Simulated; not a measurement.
Two members of one family (Porphine complexes), computed with an electronic-structure code in the gas phase. HOMO and LUMO are taken over both spins. Binding counts from free atoms in the multiplicity of their measured ground term, without zero-point energy. The spins of the ions were chosen, not always searched. Names give formal oxidation states. A dash marks a value that wasn't run or was left out as unsound. The structures are stationary points that may keep the symmetry of their start. Remarks come from the PBE and PBE0 runs and from stability tests at other levels; not every state was tested. HOMO above LUMO (over both spins in singlets and doublets, within one spin in higher multiplets; at PBE or PBE0), or a gap under 0.15 eV within one spin, warns that the state may not be the lowest or that an electron is smeared out.

First: Be porphine (singlet, charge 0, PBE-D4/def2-SVP geometry).

```xyz
37

C     2.524   -2.021    2.763
C     1.467   -1.748    3.588
C     0.498   -1.046    2.783
C    -0.717   -0.605    3.288
C    -1.656    0.070    2.519
C    -2.918    0.525    3.050
C    -3.568    1.139    2.015
C    -2.689    1.046    0.874
C    -3.016    1.566   -0.370
C    -2.175    1.481   -1.470
C    -2.522    2.025   -2.762
C    -1.465    1.755   -3.587
C    -0.495    1.051   -2.782
C     0.719    0.609   -3.287
C     1.655   -0.071   -2.519
C     2.915   -0.529   -3.051
C     3.565   -1.146   -2.016
C     2.687   -1.050   -0.876
C     3.015   -1.569    0.369
C     2.176   -1.480    1.471
N     0.927   -0.876    1.475
N     1.505   -0.389   -1.178
N    -0.926    0.878   -1.475
N    -1.506    0.387    1.177
H     3.463   -2.541    2.987
H     1.336   -1.992    4.650
H    -0.948   -0.799    4.344
H    -3.244    0.382    4.087
H    -4.555    1.618    2.003
H    -3.986    2.069   -0.489
H    -3.462    2.545   -2.986
H    -1.332    2.000   -4.648
H     0.951    0.805   -4.342
H     3.242   -0.386   -4.088
H     4.550   -1.628   -2.006
H     3.983   -2.074    0.488
Be    0.001    0.000    0.000
```

```
              level  HOMO (eV)  LUMO (eV)  gap (eV)  vertical IE (eV)  binding per atom (eV)
    PBE-D4/def2-SVP      -5.01      -2.84      2.17                 –                   5.79
   PBE-D4/def2-TZVP      -5.06      -2.91      2.15              6.86                   5.68
r2SCAN-D4/def2-TZVP      -5.13      -2.87      2.26                 –                   5.46
   PBE0-D4/def2-SVP      -5.61      -2.33      3.28                 –                   5.62
  PBE0-D4/def2-TZVP      -5.61      -2.37      3.23              6.81                   5.52
```

Remarks: gap within one spin near zero at PBE or PBE0 (+1 doublet).

Second: CrCl porphine (quartet, charge 0, PBE-D4/def2-SVP geometry; oxidised ion quintet).

```xyz
38

C     0.493   -0.243   -4.263
C    -0.698   -0.915   -4.142
C    -1.016   -0.947   -2.731
C    -2.160   -1.539   -2.192
C    -2.482   -1.592   -0.834
C    -3.668   -2.221   -0.298
C    -3.623   -2.053    1.063
C    -2.410   -1.323    1.353
C    -2.001   -0.947    2.634
C    -0.829   -0.251    2.939
C    -0.421    0.118    4.277
C     0.771    0.788    4.155
C     1.084    0.827    2.743
C     2.222    1.431    2.204
C     2.550    1.473    0.847
C     3.740    2.097    0.312
C     3.694    1.929   -1.050
C     2.478    1.205   -1.341
C     2.062    0.840   -2.623
C     0.898    0.132   -2.927
N    -0.027   -0.314   -2.003
N     1.797    0.923   -0.172
N     0.105    0.178    2.016
N    -1.719   -1.059    0.187
H     1.060   -0.016   -5.174
H    -1.317   -1.356   -4.931
H    -2.863   -2.007   -2.895
H    -4.432   -2.727   -0.900
H    -4.343   -2.392    1.817
H    -2.655   -1.224    3.473
H    -0.984   -0.115    5.188
H     1.393    1.223    4.945
H     2.917    1.913    2.904
H     4.508    2.595    0.914
H     4.419    2.262   -1.804
H     2.707    1.133   -3.463
Cr   -0.080    0.139   -0.015
Cl   -1.169    2.036   -0.212
```

What does the change do? Estimate second minus first.


| level | Δ HOMO (eV) | Δ LUMO (eV) | Δ gap (eV) | Δ vertical IE (eV) | Δ binding per atom (eV) |
| --- | --- | --- | --- | --- | --- |
| PBE-D4/def2-SVP | 0.33 | -0.37 | -0.70 | – | -0.06 |
| PBE-D4/def2-TZVP | 0.30 | -0.38 | -0.68 | 0.21 | -0.06 |
| r2SCAN-D4/def2-TZVP | -0.17 | -0.37 | -0.21 | – | -0.06 |
| PBE0-D4/def2-SVP | -0.24 | -0.37 | -0.13 | – | -0.08 |
| PBE0-D4/def2-TZVP | -0.25 | -0.37 | -0.12 | 0.23 | -0.07 |

Metal–donor distances: 4 × N 2.04 Å, 1 × Cl 2.20 Å. Remarks: spin-contaminated (⟨S²⟩ up to 1.76) (doublet), gap within one spin near zero at PBE or PBE0 (+1 quintet), spin-contaminated (⟨S²⟩ up to 6.13) (+1 quintet).

Wall time of the runs with 37 to 38 atoms in the input: PBE-D4/def2-SVP single point (2 runs), 3.4 to 7.5 s each; PBE0-D4/def2-SVP single point (2 runs), 4.2 to 9.6 s each; PBE-D4/def2-TZVP single point (6 runs), 6 to 32 s each; PBE0-D4/def2-TZVP single point (6 runs), 7.5 to 24 s each; r2SCAN-D4/def2-TZVP single point (3 runs), 5.5 to 25 s each; PBE-D4/def2-SVP relaxation (2 runs), 14 to 36 s each. They ran on one NVIDIA H100 GPU, with 2 threads of AMD EPYC 7R13. Launch command of the longest: `dft run in.yaml --threads 2 --pin off --events-out ev --progress --plain --max-ram 32768MiB --backend cuda --devices 0, --max-vram 18GiB`. This isn't a like-for-like benchmark. The hosts and some GPUs were shared, so the times are rough. The program was a development build.
